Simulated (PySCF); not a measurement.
**Bond curve of AtF**

Set-up: basis At def2-SVPD with ECP60, F def2-SVPD; scalar-relativistic core potentials; PySCF 2.14. Energies in eV from At + F in their ground configurations at the same level. State: ¹Σ⁺ (singlet), closed shell.

All columns are B3LYP. A positive dipole means At(−)F(+).

```
R (Å)  E (eV)  μ (D)  Mulliken charge on At (basis-dependent)  HOMO (eV)  LUMO (eV)  Mayer bond order  ⟨S²⟩
1.763  -1.299  -1.43                                     0.68      -7.11      -2.61              0.36  0.00
1.845  -2.124  -1.84                                     0.65      -7.28      -3.09              0.46  0.00
1.927  -2.580  -2.22                                     0.62      -7.43      -3.57              0.53  0.00
1.988  -2.747  -2.49                                     0.60      -7.54      -3.92              0.57  0.00
2.050  -2.804  -2.74                                     0.59      -7.65      -4.25              0.61  0.00
2.111  -2.780  -2.98                                     0.57      -7.74      -4.56              0.64  0.00
2.193  -2.658  -3.27                                     0.55      -7.87      -4.96              0.67  0.00
2.296  -2.412  -3.61                                     0.53      -8.00      -5.40              0.70  0.00
2.419  -2.045  -3.98                                     0.51      -8.15      -5.86              0.73  0.00
2.583  -1.521  -4.40                                     0.49      -8.31      -6.37              0.76  0.00
```

A fit through these points gives, at Re = 2.060 Å, μ = -2.78 D and dμ/dR = -3.94 D/Å; the reduced mass is 17.42 u.

Question: How strong is the fundamental in the double-harmonic approximation, I = 42.26·(dμ/dR)²/μred km/mol?

Answer: I = 42.26·(-3.94)²/17.42 = 37.7 km/mol at B3LYP.

Spin–orbit coupling is left out, which matters for elements this heavy, above all for dissociation energies.
